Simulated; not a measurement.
Input (PBE0/def2-TZVP):

Input:
```yaml
crystal:
  periodic: [false, false, false]
  atoms:
    - {symbol: Se, position_ang: [-0.00483803, -0.00060100, 0.68657595]}
    - {symbol: Cl, position_ang: [1.11237023, 1.27416554, -0.67765679]}
    - {symbol: Cl, position_ang: [-1.10269418, -1.27296353, -0.69549512]}
basis:
  gaussian:
    orbitals: def2-TZVP
hamiltonian:
  xc: {name: PBE0}
relax: {f_tol: 0.003, max_steps: 100}
```

End of the output:

```
reference -90379.96002723 eV, -3321.4022692634 hartree; 34, 34 occupied and 88, 88 virtual orbitals, 948 factors
relax step   2: F+E_penalty+E_count = -90379.96000484 eV  Δ(F+E_penalty+E_count) = -1.407e-2 eV  max|allowed force component| = 6.833e-2 eV/Å  Δτ_max = 0.0260 Å  (32 SCF iters, accepted)
these checks for a lower state are left out or cut short: starts, cluster_reference, orbital_swaps, neighbouring_geometries, increment
integrals: 0.05 GiB planned
948 factors; their error is unknown
mean field: 0.48 GiB planned
mean field evaluation 32: about -90379.9602 eV, gradient 2.7e-5 eV
mean field -90379.96015459 eV, -3321.4022739437 hartree, gradient 2.7e-5 eV, S^2 0.000000; 0 other end points of the search recorded, 0 dependent functions left out
the calculation of the forces begins
reference -90379.96017699 eV, -3321.4022747671 hartree; 34, 34 occupied and 88, 88 virtual orbitals, 948 factors
relax step   3: F+E_penalty+E_count = -90379.96015459 eV  Δ(F+E_penalty+E_count) = -1.497e-4 eV  max|allowed force component| = 1.122e-2 eV/Å  Δτ_max = 0.0050 Å  (33 SCF iters, accepted)
these checks for a lower state are left out or cut short: starts, cluster_reference, orbital_swaps, neighbouring_geometries, increment
integrals: 0.05 GiB planned
948 factors; their error is unknown
mean field: 0.48 GiB planned
mean field -90379.96016460 eV, -3321.4022743116 hartree, gradient 2.7e-5 eV, S^2 0.000000; 0 other end points of the search recorded, 0 dependent functions left out
the calculation of the forces begins
reference -90379.96018699 eV, -3321.4022751347 hartree; 34, 34 occupied and 88, 88 virtual orbitals, 948 factors
relax step   4: F+E_penalty+E_count = -90379.96016460 eV  Δ(F+E_penalty+E_count) = -1.001e-5 eV  max|allowed force component| = 1.026e-4 eV/Å  Δτ_max = 0.0012 Å  (34 SCF iters, accepted)
integrals: 0.05 GiB planned
948 factors; their error is unknown
mean field: 0.48 GiB planned
mean field -90379.96016460 eV, -3321.4022743116 hartree, gradient 2.7e-5 eV, S^2 0.000000; 1 other end points of the search recorded, 0 dependent functions left out
the calculation of the forces begins
reference -90379.96018699 eV, -3321.4022751347 hartree; 34, 34 occupied and 88, 88 virtual orbitals, 948 factors
Total energy: -90379.96018699 eV, -3321.4022751347 hartree
Atom 0 at    -0.004763    -0.000592     0.675961 Å, force    -0.000001    -0.000000     0.000103 eV/Å
Atom 1 at     1.096711     1.256197    -0.672475 Å, force     0.000073     0.000083    -0.000051 eV/Å
Atom 2 at    -1.087109    -1.255004    -0.690062 Å, force    -0.000072    -0.000083    -0.000052 eV/Å
Dipole moment:    -0.001460    -0.000181     0.207207 e Å
```
